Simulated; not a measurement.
Isoelectronic series with 2 electrons, each ion in its NIST ground configuration. Method: scalar-relativistic Kohn-Sham, PBEsol, spin-polarised, spherical densities, finite nucleus; Fermi nuclear charge, rms radius of each element as measured or else 0.836 A^(1/3) + 0.57 fm; computed with a radial shooting solver on a logarithmic mesh with Libxc functionals. Total energies (hartree) and orbital eigenvalues (eV) (* marks an orbital that is empty in some or all of the ions):

ion	configuration	E (hartree)	2p*	2s*	1s
Rn84+	[He]	-8242.1036	-25591.73	-28094.56	-110638.6
Fr85+	[He]	-8463.2543	-26237.16	-28880.27	-113622.1
Ra86+	[He]	-8688.5833	-26891.94	-29682.34	-116662.0
Ac87+	[He]	-8918.4394	-27556.14	-30501.81	-119763.1
Th88+	[He]	-9152.2514	-28229.83	-31337.51	-122917.6
Pa89+	[He]	-9391.1828	-28913.06	-32192.48	-126141.2
U90+	[He]	-9633.9283	-29605.94	-33063.72	-129416.3
Np91+	[He]	-9882.3812	-30308.50	-33956.17	-132768.4
Pu92+	[He]	-10134.6349	-31020.85	-34865.29	-136171.9
Am93+	[He]	-10392.4185	-31743.05	-35795.68	-139649.9

Run times: 10 timed runs behind this took 0.07 to 0.08 s of wall time each (median 0.07 s), on one thread (processor not recorded).
